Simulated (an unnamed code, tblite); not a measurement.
Cost and result up the ladder for (MeBe-mu-F)2 (C₂H₆Be₂F₂) (12 atoms). Total charge 0; singlet. Geometry: r2SCAN-D4/def2-SVP.

Cartesian coordinates in Å:
```
Be -1.048 0.225 0.396
C -2.606 0.558 0.929
F 0.042 -0.909 0.662
Be 1.063 -0.224 -0.355
C 2.606 -0.559 -0.927
F -0.025 0.914 -0.618
H -2.885 -0.013 1.832
H -3.363 0.314 0.160
H -2.752 1.627 1.162
H 2.578 -1.052 -1.917
H 3.215 0.352 -1.063
H 3.175 -1.234 -0.263
```

The unnamed code on 4 threads of Arm Neoverse V1 on a shared host; xTB runs through tblite. Times are rough, summed over both states, and most runs start from the orbitals of an earlier one. PBE0-D4/def2-TZVP serves as the yardstick here, not as an exact answer. The other state is a doublet.

The xTB rows come from tblite.

Raw xTB energies of ions are shifted by several eV.

| level | functions | wall time | vertical IE (eV) | difference from PBE0-D4/def2-TZVP (eV) |
| --- | --- | --- | --- | --- |
| GFN2-xTB | 30 | - | 13.65 | 3.31 |
| GFN1-xTB | 36 | - | 14.18 | 3.84 |
| PBE-D4/def2-TZVP | 198 | 4.6 s | 9.84 | -0.50 |
| PBE0-D4/def2-TZVP | 198 | 6.3 s | 10.34 | 0.00 |
| r2SCAN-D4/def2-TZVP (with forces) | 198 | 11 s | 9.97 | -0.37 |
